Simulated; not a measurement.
Computed with an electronic-structure code on PBE0-D4/def2-TZVP structures; ΔE is electronic, products minus reactants. CCSD(T)/CBS adds triple-zeta CCSD(T) − MP2 to the extrapolated MP2 energy (def2 sets, frozen cores). This one scheme is used for every species. Functionals use def2-TZVPP. Scalar relativity is left out up to krypton.

`C#[C][Zn][F]` + H₂ → `[F][ZnH]` + `C#C`  (hydrogenolysis of a Zn–C bond)

Question: Is it downhill or uphill in electronic energy at CCSD(T)/CBS, and by how much? (Estimate.)

Answer: the program gave: Uphill: ΔE = +4.5 kcal/mol.

Question: What do these levels give: r2SCAN0-D4, LC-ωPBE, CCSD(T)/def2-TZVPP, HF/def2-QZVPP, MP2/def2-QZVPP, CCSD/CBS(def2)? (Estimate.)

Answer: the program gave: r2SCAN0-D4 4.1, LC-ωPBE 3.3, CCSD(T)/def2-TZVPP 5.3, HF/def2-QZVPP 1.0, MP2/def2-QZVPP 6.6, CCSD/CBS(def2) 3.4 kcal/mol.

Largest T1 diagnostic among the species: 0.018.

In def2-TZVPP, CCSD(T) changes the Hartree–Fock value by +4.0 kcal/mol (the triples alone add +1.1 kcal/mol) and MP2 changes it by +5.8 kcal/mol. The D4 term adds +0.9 kcal/mol with B3LYP and +0.5 kcal/mol with PBE0; it sums over pairs of atoms, weighted by their polarisabilities, and B3LYP, whose exchange is more repulsive, gets the larger term.

B3LYP here is the variant with VWN-RPA as its local correlation; programs differ in this.

Wall-clock times of runs on species here (2 to 5 atoms): PBE0-D4/def2-TZVPP single point (4 runs), 0.05 to 2.5 s each; PBE0-D4/def2-TZVP vibrational analysis (4 runs), 0.15 to 67 s each. They ran on 2 threads of AMD EPYC 7R13 or Arm Neoverse V1 (where recorded). Some hosts were shared, so the times are rough. The program was a development build.
